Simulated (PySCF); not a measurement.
# TDDFT excited states: C4H11GeP

C4H11GeP.
Cartesian coordinates in Å at the PBE0-D3(BJ)/def2-SVP level; atoms count from 1:
```xyz
17
C4H11GeP angstrom
P      3.6061    0.3700    0.6566
Ge     1.4957   -0.4643    1.1824
C      0.2223   -0.3364   -0.2993
C     -1.2558   -0.6610    0.0430
C     -1.6568    0.7806   -0.3363
C     -0.1917    1.1024   -0.7017
H      3.6918   -0.3755   -0.5599
H      3.0763    1.5272    0.0050
H      1.6662   -1.9284    1.6428
H      0.9557    0.3635    2.3707
H      0.6210   -0.9296   -1.1364
H     -1.6991   -1.4445   -0.5894
H     -1.4539   -0.9329    1.0920
H     -2.0591    1.3748    0.4970
H     -2.3648    0.8548   -1.1744
H      0.2636    1.9121   -0.1087
H     -0.0232    1.3389   -1.7627
```

Theory: TDDFT CAM-B3LYP/def2-SVPD, vertical, gas phase, core orbitals frozen in the response (PySCF 2.14.0, density-fitted response routines). Relativistic effects, spin–orbit coupling among them, are left out although an element past zinc is present.

```csv
state,λ (nm),E (eV),f,|μ| (D),"main configurations (H = HOMO, L = LUMO)"
S1,192.0,6.46,0.018,0.85,"H→L (63%), H→L+1 (26%)"
S2,190.3,6.51,0.020,0.89,H→L+3 (67%)
S3,186.1,6.66,0.230,3.01,"H→L+1 (57%), H→L (26%)"
S4,173.1,7.16,0.107,1.99,"H→L+2 (60%), H→L+4 (20%)"
S5,164.6,7.53,0.0094,0.57,"H-1→L (30%), H→L+4 (24%), H→L+5 (20%)"
S6,160.9,7.71,0.022,0.87,"H→L+6 (40%), H-1→L+1 (12%), H→L+8 (9%)"
S7,159.3,7.78,0.057,1.38,"H-1→L+1 (49%), H→L+7 (17%), H-1→L (11%)"
S8,158.2,7.84,0.085,1.69,"H-1→L (41%), H→L+5 (21%)"
S9,156.1,7.94,0.0037,0.35,"H→L+5 (32%), H→L+4 (15%), H-1→L+2 (10%)"
S10,155.2,7.99,0.027,0.95,"H-2→L (34%), H→L+8 (20%), H→L+9 (11%)"
```

Triplets, Tamm–Dancoff:

```csv
state,E (eV),λ (nm),"main configurations (H = HOMO, L = LUMO)"
T1,5.50,225.6,"H→L (45%), H→L+2 (13%), H→L+1 (10%)"
T2,5.68,218.2,"H→L+3 (65%), H→L+5 (8%)"
T3,6.19,200.3,"H→L+1 (73%), H→L (14%)"
T4,6.75,183.6,"H→L+2 (36%), H→L+4 (27%), H→L (18%)"
```

The lowest singlet lies at 6.46 eV (192 nm, vacuum ultraviolet) and is weak; its leading configuration is HOMO→LUMO (63%). The strongest level in the table is S3 at 6.66 eV (186 nm, f = 0.230). Löwdin shares by element: HOMO phosphorus 49%, carbon 18% or more, germanium 14% (atoms not listed hold the other 19%); LUMO germanium 34%, phosphorus 19%, hydrogen 15% or more (atoms not listed hold the other 32%). The listed states span 1.53 eV, and the widest gap between neighbours is 0.50 eV (S3 to S4). Orbital energies (eV): HOMO-3 -10.12, HOMO-2 -10.10, HOMO-1 -9.52, HOMO -8.34, LUMO 0.97, LUMO+1 1.24, LUMO+2 1.53. Weighted by f, the mean energy of these states is 7.15 eV. No computed singlet lies in the visible range (380 to 750 nm); the lowest, at 192 nm, stands 3.19 eV above its violet end (3.26 eV). All these states lie below the vertical ionisation energy of 9.04 eV (ΔSCF). The window holds the lowest 10 singlets.

On an Arm Neoverse V1 with one thread (shared host), this took 2.8 min wall.

One conformer stands for the species.
